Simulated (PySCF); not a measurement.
Isomers of C4H5F3, mass 110.034 u with the commonest isotopes. The calculation used PBE0-D3(BJ)/def2-SVP geometry optimisation, gas phase in PySCF. One conformer each, none proved a minimum here; rigid rotors.

Question: Order these by rotational constant B, smallest first.
A. `C1[C@@](F)(C)C1(F)F` (1,1,2-trifluoro-2-methylcyclopropane)
B. `FC(F)(F)C1CC1`
C. `[CH2:1]=[CH:2][CH2:3][C:4]([F:5])([F:6])[F:7]` with C1–C2–C3–C4 128°

Answer: C (1647 MHz), B (2155 MHz), A (2546 MHz).

Question: Order these by rotational constant C, largest first.
A. `FC(F)(F)C1CC1`
B. `C[C@]1(F)CC1(F)F` (1,1,2-trifluoro-2-methylcyclopropane)
C. `[CH2:1]=[CH:2][CH2:3][C:4]([F:5])([F:6])[F:7]` with C1–C2–C3–C4 128°

Answer: A (2029 MHz), B (1966 MHz), C (1624 MHz).

Question: Order these by out-of-plane moment Σ m c² = (Ia + Ib − Ic)/2, smallest first.
A. 1,1,2-trifluoro-2-methylcyclopropane (`C[C@]1(C(F)(F)C1)F`)
B. `[CH2:1]=[CH:2][CH2:3][C:4]([F:5])([F:6])[F:7]` with C1–C2–C3–C4 128°
C. `FC(F)(F)C1CC1`

Answer: A (39.58 u·Å²), B (48.18 u·Å²), C (49.31 u·Å²).

| SMILES | point group | Ia (u·Å²) | Ib (u·Å²) | Ic (u·Å²) | κ | μa (D) | μb (D) | μc (D) |
| --- | --- | --- | --- | --- | --- | --- | --- | --- |
| C=CCC(F)(F)F | C1 | 100.56 | 306.92 | 311.12 | -0.99 | 1.77 | 0.27 | 1.05 |
| C[C@]1(F)CC1(F)F | C1 | 137.78 | 198.47 | 257.10 | -0.32 | 1.10 | 1.47 | 1.29 |
| FC(F)(F)C1CC1 | Cs | 113.17 | 234.51 | 249.05 | -0.90 | 2.21 | 0.00 | 0.70 |

Cost: 3 timed runs behind this (PBE0-D3(BJ)/def2-SVP geometry optimisation; inputs of 12 atoms) took 35 to 66 s of wall time each, on one thread (processor not recorded).
